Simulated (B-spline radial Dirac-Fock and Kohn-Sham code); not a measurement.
Method: one-electron (LDA, Dirac) transition rates at Dirac-Fock energies. Computed with a radial atomic solver. Free neutral atoms.

**Question.** Order these holes by fluorescence yield, smallest first.
A. Ac L2 (2p1/2)
B. Pr M5 (3d5/2)
C. I L3 (2p3/2)
D. Hg K (1s)
E. Yb L3 (2p3/2)

**Answer.** B (0.00224), C (0.0871), E (0.221), A (0.478), D (0.968).

**Question.** Order these holes by fluorescence yield, smallest first.
A. Xe L2 (2p1/2)
B. Ga L3 (2p3/2)
C. Ra L3 (2p3/2)
D. W K (1s)
E. As M4 (3d3/2)

**Answer.** E (1.50e-05), B (0.0122), A (0.0902), C (0.399), D (0.960).

**Question.** Order these holes by natural width, smallest first.
A. Sb M5 (3d5/2)
B. Sm L3 (2p3/2)
C. Np K (1s)
D. Cf M4 (3d3/2)
E. Th K (1s)

**Answer.** A (0.539 eV), B (3.54 eV), D (4.55 eV), E (85.1 eV), C (97.0 eV).

**Question.** Order these holes by natural width, smallest first.
A. Zr L2 (2p1/2)
B. Ba K (1s)
C. Og K (1s)
D. Si L2 (2p1/2)
E. Mc M4 (3d3/2)

**Answer.** D (0.0189 eV), A (1.62 eV), E (7.17 eV), B (12.9 eV), C (241 eV).
